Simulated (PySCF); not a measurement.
The same groups moved round the core (benzothiophene methyl+silyl). Isolated molecules, 0 K electronic values unless said otherwise. Strings in code marks are SMILES. All members: neutral, multiplicity 1. Level: B3LYP-D3(BJ)/def2-TZVP // B3LYP-D3(BJ)/def2-SVP (PySCF), beside PBE-D3(BJ)/def2-TZVP // B3LYP-D3(BJ)/def2-SVP (PySCF) at the same geometries. B3LYP has the VWN-RPA correlation part, as in Gaussian. 

```csv
species,"HOMO–LUMO gap, PBE (eV)","HOMO–LUMO gap, B3LYP-D3(BJ) (eV)"
`Cc1c([SiH3])ccc2ccsc12`,3.47,4.80
`Cc1cc([SiH3])cc2sccc12`,3.51,4.84
`Cc1ccc([SiH3])c2ccsc12`,3.55,4.89
`Cc1cc2ccc([SiH3])cc2s1`,3.61,withheld
`Cc1cc2cccc([SiH3])c2s1`,3.65,5.02
`Cc1cc2sccc2cc1[SiH3]`,3.72,5.09
`Cc1cc2cc([SiH3])ccc2s1`,3.73,5.09
```

Q: Fit y = a + b·x, y being the HOMO–LUMO gap at the first level, to the 6 complete rows by least squares, with x = the PBE value in eV. Give a, b and the rms residual, and predict the withheld value.

A: Means of the 6 rows: x̄ = 3.605, ȳ = 4.955 eV. Σ(x − x̄)² = 0.06115 and Σ(x − x̄)(y − ȳ) = 0.07075, so b = 1.157 and a = ȳ − b·x̄ = 0.784 eV. The rms residual is 0.007 eV. At x = 3.61 the line gives 4.96 eV. The run for `Cc1cc2ccc([SiH3])cc2s1` gave 4.95 eV, so the line is off by 0.01 eV, within twice the rms residual.

Codes: PySCF.
